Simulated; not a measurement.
Results of a calculation; reference values are marked as such.
Cm20+, configuration [Xe] 4f14 5d8.

Level of theory: Dirac Kohn-Sham, BLYP, spin-unpolarised, spherical densities, finite nucleus; open shells fill j = l - 1/2 first; Fermi nuclear charge, rms radius 5.8153 fm (a radial shooting solver on a logarithmic mesh with Libxc functionals).

Energy parts (eV):
total: -849273.02
kinetic: 1064758.21
electron-nucleus: -2181095.77
Hartree: 280745.48
exchange-correlation: -13680.95

Orbitals (lengths in bohr, moments of r in powers of bohr):
| orbital | occ. | eigenvalue (eV) | <r^4> | <r> | small-component weight |
|---|---|---|---|---|---|
| 1s1/2 | 2 | -128806.3 | 1.560e-07 | 0.01281 | 1.41e-01 |
| 2s1/2 | 2 | -24808.07 | 0.00002069 | 0.05290 | 3.35e-02 |
| 2p1/2 | 2 | -24003.61 | 0.00001164 | 0.04254 | 3.37e-02 |
| 2p3/2 | 4 | -19263.29 | 0.00002368 | 0.05333 | 2.79e-02 |
| 3s1/2 | 2 | -6670.847 | 0.0007334 | 0.1380 | 1.16e-02 |
| 3p1/2 | 2 | -6297.202 | 0.0006153 | 0.1292 | 1.15e-02 |
| 3p3/2 | 4 | -5192.143 | 0.001030 | 0.1485 | 9.85e-03 |
| 3d3/2 | 4 | -4597.691 | 0.0006444 | 0.1277 | 9.75e-03 |
| 3d5/2 | 6 | -4378.974 | 0.0007448 | 0.1333 | 9.34e-03 |
| 4s1/2 | 2 | -2055.042 | 0.01445 | 0.2981 | 4.29e-03 |
| 4p1/2 | 2 | -1883.015 | 0.01450 | 0.2955 | 4.19e-03 |
| 4p3/2 | 4 | -1587.109 | 0.02293 | 0.3327 | 3.54e-03 |
| 4d3/2 | 4 | -1312.892 | 0.02329 | 0.3273 | 3.33e-03 |
| 4d5/2 | 6 | -1259.069 | 0.02633 | 0.3381 | 3.18e-03 |
| 4f5/2 | 6 | -898.5445 | 0.02531 | 0.3221 | 2.84e-03 |
| 4f7/2 | 8 | -883.8886 | 0.02680 | 0.3273 | 2.78e-03 |
| 5s1/2 | 2 | -777.2133 | 0.2227 | 0.6004 | 1.51e-03 |
| 5p1/2 | 2 | -706.2493 | 0.2527 | 0.6168 | 1.43e-03 |
| 5p3/2 | 4 | -626.3333 | 0.3774 | 0.6837 | 1.22e-03 |
| 5d3/2 | 4 | -518.2319 | 0.5051 | 0.7286 | 1.06e-03 |
| 5d5/2 | 4 | -504.8880 | 0.5579 | 0.7477 | 1.02e-03 |

The highest occupied level is 5d5/2 at -504.89 eV. The density falls to 0.001 e/bohr^3 at r = 1.75 bohr.

The calculation behind this took 0.21 s of wall time on one thread (processor not recorded).
